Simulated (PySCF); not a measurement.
Dy(III) with different ligands

Computed with PySCF 2.14.0, r2SCAN, def2-SVP on the ligands, density fitting, scalar-relativistic core potentials, no spin-orbit coupling, vacuum. The metal has lcecp-1-SVP with ECP55. Each complex is relaxed within the symmetry of a template of the same shape. Distances are means of the shortest metal–ligand contacts, charges and spins Mulliken's; removal energies are rigid, with the ligand's formal charge and no counterpoise, so too large; for an anion taken off a cation in vacuum most of it is the attraction of opposite charges, and multiply charged cations can part far more cheaply with an electron moved from ligand to metal. lcecp potentials hold a fixed number of 4f electrons in the core, out of states, spins and gaps. Ligands: NC cyanide bound by N.

Q: Order these by the energy to remove one first-named ligand, lowest first.
A. Dy(CH3)3
B. Dy(SH)3
C. Dy(NC)3

A: C (8.99), B (9.15), A (9.47).

Q: What else do they give?

A: 
| complex | point group | M–first ligand (Å) | charge on M (e) | dipole (D) | removal of one first-named ligand (eV) | unstable modes (below −25 cm⁻¹) |
| --- | --- | --- | --- | --- | --- | --- |
| Dy(CH3)3 | C3h | 2.392 | 1.19 | 0.00 | 9.47 | not given |
| Dy(NC)3 | D3h | 2.204 | 1.38 | 0.00 | 8.99 | not given |
| Dy(SH)3 | C3 | 2.583 | 0.83 | 0.95 | 9.15 | not given |

Moved off a saddle point of the template and relaxed again: Dy(SH)3. One start shape was tried for each, so a minimum needn't be the lowest isomer.

Run times: 9 timed runs behind this (inputs of 7 to 13 atoms) took 2.1 s to 3.9 min of wall time each (median 30 s), on 2 threads of various Arm Neoverse and Intel Xeon processors. The hosts were shared, so the times are rough.
